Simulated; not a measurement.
Gas-phase electronic energies from the program, PBE0-D4/def2-TZVP geometries. CCSD(T)/CBS adds triple-zeta CCSD(T) − MP2 to the extrapolated MP2 energy (def2 sets, frozen cores). Scalar relativity is left out up to krypton. One conformer a species, not always the lowest.

`CB([SiH3])[SiH3]` + `C[O][Zn][O][SiH3]` → `[SiH3][O][Zn][O][SiH3]` + `CB(C)[SiH3]`  (redistribution)

| species | CCSD(T)/CBS(def2) energy (Eh) |
| --- | --- |
| `CB([SiH3])[SiH3]` | -646.38116 |
| `C[O][Zn][O][SiH3]` | -2259.52595 |
| `[SiH3][O][Zn][O][SiH3]` | -2510.61167 |
| `CB(C)[SiH3]` | -395.38582 |

Problem. Work out ΔE.

Solution. ΔE = (-2510.61167) + (-395.38582) − (-646.38116) − (-2259.52595) = -0.09038 Eh = -237.3 kJ/mol.

Largest T1 diagnostic among the species: 0.016.

In def2-TZVPP, CCSD(T) changes the Hartree–Fock value by +17.2 kJ/mol (the triples alone add +3.3 kJ/mol) and MP2 changes it by +3.3 kJ/mol. From r2SCAN to r2SCAN0 (25 % exact exchange), in def2-TZVPP and without D4, ΔE moves by −7.5 kJ/mol.

Wall times of runs on species here: PBE0-D4/def2-TZVP vibrational analysis (4 runs), 61 s to 2.7 min each. They ran on 2 to 4 threads of AMD EPYC 7R13 or Arm Neoverse V2, plus one NVIDIA H100 GPU for 3 of the runs. Shared hosts and GPUs; development build.
